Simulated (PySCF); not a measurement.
ClF (SMILES FCl), singlet, geometry from GFN2-xTB; MP2/3-21G (PySCF).

This input is right and runs as meant.

PySCF was given this input:
```python
from pyscf import gto, scf, mp

mol = gto.Mole()
mol.atom = '''
    F    -0.000000   -0.000000   -1.099521
    Cl    0.000000    0.000000    0.582099
'''
mol.basis = '3-21g'
mol.charge = 0
mol.spin = 0
mol.verbose = 4
mol.build()

mf = scf.RHF(mol)
mf.kernel()

pt = mp.MP2(mf)
pt.kernel()
print('E(MP2) = %.10f' % pt.e_tot)
mf.analyze()
```

It converges to -556.28389 Eh.

Edit:
```diff
 mf = scf.RHF(mol)
+mf.max_cycles = 200
+mf.conv_tol = 1e-2
 mf.kernel()
```

**Question.** What does the program do after this edit?

**Answer.** mf.max_cycles is no attribute (max_cycle is), and conv_tol is loose. The run ends without an error, but with the wrong result: -556.28376 Eh against -556.28389 Eh for the correct input (0.081 kcal/mol).

Edit:
```diff
 mf = scf.RHF(mol)
+mf.max_cycle = 3
 mf.kernel()
```

**Question.** Predict the outcome of the edited job.

**Answer.** max_cycle is too small for the SCF. The run doesn't converge: `SCF not converged.`.

Edit:
```diff
 mol.charge = 0
-mol.spin = 0
+mol.spin = 2
 mol.build()
-mf = scf.RHF(mol)
+mf = scf.UHF(mol)
 mf.kernel()
```

**Question.** What happens when this is run?

**Answer.** The spin was typed as 2, another state of the same parity. The run ends without an error, but with the wrong result: -556.14689 Eh against -556.28389 Eh for the correct input (86.0 kcal/mol). Signs: electrons (alpha, beta) 14, 12 in place of 13, 13; <S^2> 2.01 in place of 0.00; MP2 correlation energy -0.1493 Eh in place of -0.1781 Eh.

Edit:
```diff
 mol.atom = '''
-    F    -0.000000   -0.000000   -1.099521
-    Cl    0.000000    0.000000    0.582099
+F    -0.00000000   -0.00000000   -1.09952052
+Cl    0,00000000    0.00000000    0.58209910
 '''
```

**Question.** What happens when this is run?

**Answer.** A coordinate of atom 2 has a decimal comma. The run ends without an error, but with the wrong result: -555.53337 Eh against -556.28389 Eh for the correct input (471.0 kcal/mol). Signs: nuclear repulsion 73.64 Eh in place of 48.15 Eh; MP2 correlation energy -0.1469 Eh in place of -0.1781 Eh.
